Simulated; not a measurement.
At-, 86 electrons, occupied as [Rn].

Calculated with a radial shooting solver on a logarithmic mesh with Libxc functionals: scalar-relativistic Kohn-Sham, LDA (Slater exchange, Perdew-Wang correlation), spin-polarised, spherical densities, point nucleus; Watson sphere of charge +1 and radius 6.52 bohr.

Energy parts (eV; the electron-nucleus part includes the sphere):
part                       energy
total                  -622304.54
kinetic                 710843.44
electron-nucleus      -1560145.35
Hartree                 237867.20
exchange-correlation    -10869.82

Orbitals (lengths in bohr, moments of r in powers of bohr):
\begin{tabular}{lrrr}
orbital & occ. & eigenvalue (eV) & <r^2> \\ \hline
1s & 2 & -95867.54 & 0.0003251 \\
2s & 2 & -17378.22 & 0.004911 \\
2p & 6 & -14780.52 & 0.004239 \\
3s & 2 & -4237.152 & 0.03153 \\
3p & 6 & -3500.535 & 0.03297 \\
3d & 10 & -2783.752 & 0.02733 \\
4s & 2 & -994.5535 & 0.1490 \\
4p & 6 & -753.3479 & 0.1716 \\
4d & 10 & -485.1175 & 0.1906 \\
4f & 14 & -191.4508 & 0.2072 \\
5s & 2 & -183.3405 & 0.6946 \\
5p & 6 & -113.5176 & 0.9010 \\
5d & 10 & -36.3635 & 1.453 \\
6s & 2 & -16.5237 & 4.394 \\
6p & 6 & -4.2646 & 9.645 \\
\end{tabular}

The highest occupied level is 6p at -4.265 eV. Summed over all electrons, <r^2> = 94.69 bohr^2, which gives a Langevin (diamagnetic) susceptibility term of -75 x 10^-6 cm^3/mol. The density falls to 0.001 e/bohr^3 at r = 5.07 bohr.

The run behind this took 0.53 s (wall time) on one thread (processor not recorded).
